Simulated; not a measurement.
Input (wB97X/def2-TZVPD):

Input:
```yaml
crystal:
  periodic: [false, false, false]
  atoms:
    - {symbol: Ta, position_ang: [-0.00000000, -0.00000000, -0.20036143]}
    - {symbol: F, position_ang: [0.00000000, 0.00000000, 1.62515383]}
basis:
  gaussian:
    orbitals: def2-TZVPD
hamiltonian:
  xc: {name: wB97X}
total_charge: -1
magnetization: {spin_polarized: true, initial_magnetization: 3}
```

End of the output:

```
integrals: 0.04 GiB planned
581 factors; their error is unknown
integrals: 0.07 GiB planned
141 factors; integrals over basis functions are off by at most 7.1e-5 eV
mean field: 0.37 GiB planned
mean field evaluation 1: about -4260.5661 eV, gradient 4.4e1 eV
mean field evaluation 2: about -4259.7036 eV, gradient 5.7e1 eV
mean field evaluation 4: about -4267.6462 eV, gradient 1.7e0 eV
mean field evaluation 8: about -4267.7219 eV, gradient 1.4e-1 eV
mean field evaluation 16: about -4267.7170 eV, gradient 9.4e-3 eV
mean field evaluation 32: about -4267.7170 eV, gradient 1.7e-5 eV
mean field -4267.71698980 eV, -156.8357066125 hartree, gradient 8.1e-6 eV, S^2 3.769223; 3 other end points of the search recorded, 0 dependent functions left out
reference -4267.71697692 eV, -156.8357061394 hartree; 13, 10 occupied and 70, 73 virtual orbitals, 581 factors
Total energy: -4267.71697692 eV, -156.8357061394 hartree
```

This state (charge -1, quartet) is run at the relaxed geometry of the species with charge 0 and multiplicity 3.
